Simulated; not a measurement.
The numbers below are computed, except where a source is named.
Zr39+, configuration 1s1. Level of theory: Dirac Kohn-Sham, PBE, spin-unpolarised, spherical densities, finite nucleus; Fermi nuclear charge, rms radius 4.2694 fm (a radial shooting solver on a logarithmic mesh with Libxc functionals).

Radial electron density D(r) = 4 pi r^2 rho(r):

```
   r/bohr * D(r) (the largest magnitude, 22, reaches the edge; | marks zero)
 0.001257 |*
 0.001351 |*
 0.001463 | *
 0.001572 | *
 0.001703 | *
 0.001831 | *
 0.001967 |  *
 0.002131 |  *
  0.00229 |  *
 0.002481 |   *
 0.002666 |    *
 0.002888 |    *
 0.003104 |     *
 0.003336 |      *
 0.003613 |       *
 0.003883 |       *
 0.004207 |         *
 0.004521 |          *
 0.004858 |           *
 0.005263 |             *
 0.005656 |              *
 0.006127 |                *
 0.006584 |                  *
 0.007075 |                    *
 0.007665 |                      *
 0.008237 |                        *
 0.008923 |                           *
 0.009589 |                             *
  0.01039 |                                *
  0.01116 |                                   *
    0.012 |                                     *
    0.013 |                                        *
  0.01397 |                                           *
  0.01513 |                                             *
  0.01626 |                                                *
  0.01747 |                                                  *
  0.01893 |                                                   *
  0.02034 |                                                     *
  0.02204 |                                                      *
  0.02368 |                                                      *
  0.02565 |                                                      *
  0.02757 |                                                     *
  0.02963 |                                                   *
  0.03209 |                                                 *
  0.03449 |                                               *
  0.03736 |                                           *
  0.04015 |                                        *
  0.04315 |                                    *
  0.04674 |                               *
  0.05023 |                           *
  0.05441 |                      *
  0.05848 |                  *
  0.06284 |               *
  0.06808 |           *
  0.07316 |        *
  0.07925 |      *
  0.08517 |    *
  0.09226 |  *
  0.09915 | *
   0.1066 |*
   0.1154 |*
    0.124 *
   0.1344 *
   0.1444 *
```

D(r) has 1 maximum, at r = 0.0239 bohr.

The calculation behind this took 0.01 s of wall time on one thread of Arm Neoverse V2. The host was shared with other jobs, which can slow a run.
